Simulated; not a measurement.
## Abstraction of Cl: C2H2Cl2Si + C4H9 → C2H2ClSi + C4H9Cl

Species: C2H2Cl2Si `C#C[SiH](Cl)Cl`, singlet; C4H9 `C[CH]CC`, doublet; C2H2ClSi `C#C[SiH]Cl`, doublet; C4H9Cl (2-chlorobutane) `CCC(C)Cl`, singlet. A radical takes Cl: the energy is the difference in strength between the Si–Cl bond broken and the C–Cl bond made.

Shapes, held fixed at every level: PBE0-D4/def2-TZVP. Flexible molecules stand in one conformer, not always the lowest. Programs: an electronic-structure code. The zero-point and thermal change to 298 K, harmonic and unscaled (PBE0-D4/def2-TZVP), is +6.1 kJ/mol.

**Question.** Estimate ΔH(298 K) of this reaction.

**Answer.** The highest level, CCSD(T)/CBS estimate, gives ΔH(298 K) = +106.2 kJ/mol; the levels span +77.4 to +134.8. The column of differences is taken from that level and isn't an error. No measured value is set beside it here. Spin contamination: C2H2ClSi (⟨S²⟩ up to 0.83). Open shells run unrestricted. The CBS estimate extrapolates MP2 from def2-TZVPP and def2-QZVPP and adds CCSD(T) − MP2 in the triple-zeta set, cores frozen. Core time is wall time times threads, on shared x86 and Arm servers, and rough.

| level | kind | ΔH(298 K) (kJ/mol) | less CCSD(T)/CBS estimate | core time (sum over the molecules) |
| --- | --- | --- | --- | --- |
| HF/def2-TZVPP | Hartree–Fock | +134.8 | +28.6 | – |
| SPW92/def2-TZVPP | LDA | +77.4 | -28.8 | 25 s |
| B3LYP-D4/def2-TZVPP | global hybrid | +105.6 | -0.6 | 94 s |
| BHLYP-D4/def2-TZVPP | global hybrid | +118.4 | +12.2 | 73 s |
| wB97X-V/def2-TZVPP | range-separated hybrid | +107.7 | +1.5 | 2.7 min |
| CCSD(T)/def2-SVP | coupled cluster or CI | +95.9 | -10.3 | 2 min |
| CCSD/def2-SVP | coupled cluster or CI | +101.1 | -5.1 | – |
| CCSD(T)/CBS estimate | coupled cluster or CI | +106.2 | 0.0 | 2.3 h |

Timing: 28 of the runs behind this (inputs of 6 to 14 atoms) took 1.4 s to 24 min of wall time each (median 10 s), on 2 to 4 threads of Arm Neoverse V1 or Arm Neoverse V2 (where recorded). For example: BHLYP-D4/def2-TZVPP single point (4 runs), 3.3 to 9.5 s each; B3LYP-D4/def2-TZVPP single point (4 runs), 5.5 to 13 s each; wB97X-V/def2-TZVPP single point (4 runs), 8 to 23 s each; CCSD(T)/def2-TZVPP single point (4 runs), 3.1 to 24 min each. The times give a sense of scale, and aren't a controlled comparison. Some hosts were shared, and the program was a development build.
